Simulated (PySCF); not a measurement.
Isomers of C4H11FSi2.

All values: PBE0/pcSseg-1 (PySCF) at GFN2-xTB geometries, gas phase, one conformer each.

(1) Rank by dipole moment, lowest first.
A. `[CH3:1][C@@H:2]1[SiH2:3][CH2:4][Si@H:5]1[CH2:6][F:7]` with C4–Si5–C6–F7 -70°
B. `[CH2:1]=[CH:2][CH2:3][CH2:4][SiH2:5][SiH2:6][F:7]` with C1–C2–C3–C4 -116°, C2–C3–C4–Si5 179°, C3–C4–Si5–Si6 180°, C4–Si5–Si6–F7 -171°
C. `[CH2:1]=[C:2]([F:3])[CH2:4][Si@@H:5]([CH3:6])[SiH3:7]` with C1–C2–C4–Si5 106°, C2–C4–Si5–C6 -173°
D. `[F:1][C@@H:2]1[CH2:3][SiH2:4][C@H:5]([SiH3:6])[CH2:7]1` with F1–C2–C3–Si4 -159°, C2–C3–Si4–C5 13°, C3–Si4–C5–Si6 139°, Si4–C5–C7–C2 -38°

(2) Rank by LUMO energy, highest first.
A. `[F:1][CH2:2]/[CH:3]=[CH:4]/[SiH2:5][CH2:6][SiH3:7]` with F1–C2–C3–C4 0°, C3–C4–Si5–C6 20°, C4–Si5–C6–Si7 65°
B. `[CH3:1][C@@H:2]1[SiH2:3][CH2:4][Si@H:5]1[CH2:6][F:7]` with C4–Si5–C6–F7 -70°
C. `[CH2:1]=[CH:2][CH2:3][CH2:4][SiH2:5][SiH2:6][F:7]` with C1–C2–C3–C4 -116°, C2–C3–C4–Si5 179°, C3–C4–Si5–Si6 180°, C4–Si5–Si6–F7 -171°
D. `[CH2:1]=[C:2]([F:3])[CH2:4][Si@@H:5]([CH3:6])[SiH3:7]` with C1–C2–C4–Si5 106°, C2–C4–Si5–C6 -173°
E. `[F:1][C@@H:2]1[CH2:3][SiH2:4][C@H:5]([SiH3:6])[CH2:7]1` with F1–C2–C3–Si4 -159°, C2–C3–Si4–C5 13°, C3–Si4–C5–Si6 139°, Si4–C5–C7–C2 -38°

(3) Rank by the highest IAO charge on any atom, highest value first.
A. `[CH2:1]=[C:2]([F:3])[CH2:4][Si@@H:5]([CH3:6])[SiH3:7]` with C1–C2–C4–Si5 106°, C2–C4–Si5–C6 -173°
B. `[CH3:1][CH2:2][C@@H:3]1[SiH2:4][SiH2:5][C@H:6]1[F:7]` with C1–C2–C3–Si4 -66°, C2–C3–Si4–Si5 -139°, C3–Si4–Si5–C6 12°, Si4–Si5–C6–F7 -136°, C2–C3–C6–Si5 145°
C. `[F:1][Si@@H:2]1[CH2:3][CH2:4][C@@H:5]1[CH2:6][SiH3:7]` with C4–C5–C6–Si7 180°
D. `[F:1][C@@H:2]1[CH2:3][SiH2:4][C@H:5]([SiH3:6])[CH2:7]1` with F1–C2–C3–Si4 -159°, C2–C3–Si4–C5 13°, C3–Si4–C5–Si6 139°, Si4–C5–C7–C2 -38°
E. `[F:1][CH2:2]/[CH:3]=[CH:4]/[SiH2:5][CH2:6][SiH3:7]` with F1–C2–C3–C4 0°, C3–C4–Si5–C6 20°, C4–Si5–C6–Si7 65°
F. `[CH2:1]=[CH:2][CH2:3][CH2:4][SiH2:5][SiH2:6][F:7]` with C1–C2–C3–C4 -116°, C2–C3–C4–Si5 179°, C3–C4–Si5–Si6 180°, C4–Si5–Si6–F7 -171°

## Answers

(1) D (1.50 D), A (1.81 D), C (2.01 D), B (2.23 D).

(2) E (0.35 eV), D (0.02 eV), B (-0.11 eV), A (-0.35 eV), C (-0.83 eV).

(3) C (+1.178 e), F (+0.811 e), E (+0.767 e), D (+0.743 e), A (+0.632 e), B (+0.421 e).

All values together:

```
                        SMILES  μ (D)  HOMO (eV)  LUMO (eV)  lowest IAO charge (e)  highest IAO charge (e)  lowest Hirshfeld charge (e)  highest Hirshfeld charge (e)
  CC[C@@H]1[SiH2][SiH2][C@H]1F   1.71      -7.65      -0.31             -0.414 (C)             +0.421 (Si)                   -0.133 (F)                   +0.240 (Si)
F[C@@H]1C[SiH2][C@H]([SiH3])C1   1.50      -8.24       0.35             -0.652 (C)             +0.743 (Si)                   -0.194 (C)                   +0.347 (Si)
     F[Si@@H]1CC[C@@H]1C[SiH3]   1.88      -7.85       0.37             -0.575 (C)             +1.178 (Si)                   -0.205 (F)                   +0.447 (Si)
       C=C(F)C[Si@@H](C)[SiH3]   2.01      -7.12       0.02             -0.703 (C)             +0.632 (Si)                   -0.211 (C)                   +0.289 (Si)
      C[C@@H]1[SiH2]C[Si@H]1CF   1.81      -7.53      -0.11             -0.832 (C)             +0.892 (Si)                   -0.257 (C)                   +0.366 (Si)
          FC/C=C/[SiH2]C[SiH3]   2.00      -7.72      -0.35             -0.825 (C)             +0.767 (Si)                   -0.245 (C)                   +0.337 (Si)
            C=CCC[SiH2][SiH2]F   2.23      -7.56      -0.83             -0.551 (F)             +0.811 (Si)                   -0.219 (F)                   +0.340 (Si)
```

Conformers: `[CH3:1][CH2:2][C@@H:3]1[SiH2:4][SiH2:5][C@H:6]1[F:7]` with C1–C2–C3–Si4 -66°, C2–C3–Si4–Si5 -139°, C3–Si4–Si5–C6 12°, Si4–Si5–C6–F7 -136°, C2–C3–C6–Si5 145°; `[F:1][C@@H:2]1[CH2:3][SiH2:4][C@H:5]([SiH3:6])[CH2:7]1` with F1–C2–C3–Si4 -159°, C2–C3–Si4–C5 13°, C3–Si4–C5–Si6 139°, Si4–C5–C7–C2 -38°; `[F:1][Si@@H:2]1[CH2:3][CH2:4][C@@H:5]1[CH2:6][SiH3:7]` with C4–C5–C6–Si7 180°; `[CH2:1]=[C:2]([F:3])[CH2:4][Si@@H:5]([CH3:6])[SiH3:7]` with C1–C2–C4–Si5 106°, C2–C4–Si5–C6 -173°; `[CH3:1][C@@H:2]1[SiH2:3][CH2:4][Si@H:5]1[CH2:6][F:7]` with C4–Si5–C6–F7 -70°; `[F:1][CH2:2]/[CH:3]=[CH:4]/[SiH2:5][CH2:6][SiH3:7]` with F1–C2–C3–C4 0°, C3–C4–Si5–C6 20°, C4–Si5–C6–Si7 65°; `[CH2:1]=[CH:2][CH2:3][CH2:4][SiH2:5][SiH2:6][F:7]` with C1–C2–C3–C4 -116°, C2–C3–C4–Si5 179°, C3–C4–Si5–Si6 180°, C4–Si5–Si6–F7 -171°.

Run times: 7 timed runs behind this (PBE0/pcSseg-1 NMR shielding; inputs of 18 atoms) took 37 to 68 s of wall time each (median 53 s), on one thread of Arm Neoverse N1 or Arm Neoverse V1. The hosts were shared with other jobs, which can slow a run.
